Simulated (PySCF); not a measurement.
Geometries of 2 isomers of C2H8B2, from PBE0-D3(BJ)/def2-SVP geometry optimisation, gas phase in PySCF 2.14.0. One conformer each, no zero-point energy, no frequencies.

Question: Which is lower in electronic energy at this level?
A.
```xyz
12
angstrom
B     -0.771    1.556    0.393
B     -0.059    0.103   -0.002
C     -0.919   -1.185   -0.312
C      1.517   -0.029    0.008
H     -1.018    2.389   -0.455
H     -1.056    1.870    1.531
H     -0.403   -1.918   -0.952
H     -1.077   -1.678    0.668
H     -1.923   -0.991   -0.717
H      2.089    0.907    0.093
H      1.774   -0.651    0.887
H      1.878   -0.593   -0.868
```
B.
```xyz
12
angstrom
B      1.949    0.014    0.435
C      0.872   -1.010   -0.016
B     -0.284   -0.145   -0.641
C     -1.509    0.377    0.174
H      1.910    0.506    1.541
H      2.818    0.378   -0.325
H      1.278   -1.669   -0.799
H      0.477   -1.562    0.852
H     -0.211    0.150   -1.817
H     -2.431   -0.035   -0.274
H     -1.605    1.470    0.047
H     -1.502    0.138    1.248
```

Answer: B. That is `BCBC` (C2H8B2), 7.4 kcal/mol below the other.

```
SMILES       atoms numbered as above      E (Eh)  relative (kcal/mol)  relative (kJ/mol)  dipole (D)
  BCBC   [BH2:1][CH2:2][BH:3][CH3:4]  -130.43372                  0.0                0.0        0.94
BB(C)C  [BH2:1][B:2]([CH3:3])[CH3:4]  -130.42190                  7.4               31.0        0.80
```

Timing: of two timed runs behind this (PBE0-D3(BJ)/def2-SVP geometry optimisation; inputs of 12 atoms), the shorter took 8.5 s of wall time and the longer 10 s, on one thread (processor not recorded).
